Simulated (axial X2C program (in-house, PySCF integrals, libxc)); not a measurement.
## Md⁺: configurations by level of theory

Computed with an in-house all-electron X2C program for linear molecules (integrals from PySCF), basis dyall-cv3z (cores contracted in-house), spin-free (one-electron X2C) and two-component (2c, atomic mean-field Coulomb and Gaunt terms). Energies in eV from the lowest row of each column (rows without correlated energies are left out; n/a marks j-coupled starts, which PBE0 does not hold); electrons by l are Mulliken totals of the Hartree–Fock solution, and PBE0 can relax to another configuration under the same block occupation. Coupled cluster uses truncated natural virtuals with an MP2 remainder. Frozen shells in the correlated columns: 5 s, 4 p, 3 d, 1 f.

Spin-free determinants:

```tsv
electrons by l	M_S, M_L	HF	MP2	CCSD(T)	PBE0
s13 p30 d30 f27	1, 0	0.00	1.20	0.00	0.00
s13 p30 d30 f27	1, 1	0.06	1.23	0.03	0.02
s13 p30 d30 f27	1, 3	0.02	1.21	0.03	0.23
s13 p30 d30 f27	1, 2	0.11	1.26	0.06	0.01
s13 p30 d30 f27	0, 1	0.08	1.27	0.07	0.07
s13 p30 d30 f27	0, 3	0.05	1.25	0.08	0.28
s13 p30 d30 f27	0, 2	0.14	1.30	0.10	0.06
s12 p30 d30 f28	0, 0	2.78	0.00	0.16	0.32
```

Two-component determinants:

```csv
electrons by l,2M_J,HF,MP2,CCSD(T),PBE0
s13 p30 d30 f27,2,0.01,0.39,0.00,0.13
s13 p30 d30 f27,8,0.00,0.37,0.01,0.17
s13 p30 d30 f27,4,0.06,0.42,0.03,0.04
s13 p30 d30 f27,6,0.09,0.43,0.04,0.00
s13 p30 d30 f27,2,0.07,0.44,0.04,0.07
s13 p30 d30 f27,6,0.03,0.42,0.05,0.23
s13 p30 d30 f27,4,0.11,0.46,0.07,0.04
s12 p30 d30 f28,0,3.57,0.00,0.94,1.08
```

Tabulated ground level (NIST Atomic Spectra Database, from theory): J = 4; in such heavy atoms levels mix terms and configurations.

Single determinants need not be terms or J levels, so several rows can belong to one term; PBE0 has no current term and treats spin collinearly, and Hartree–Fock breaks spherical symmetry, which spreads rows that should be degenerate. The search is wide but not exhaustive and can miss a configuration; gaps between s and d configurations can be off by some tenths of an eV with this basis and core.

The run took 26 min on 1 thread of Intel(R) Xeon(R) Processor @ 2.30GHz, on a shared host.
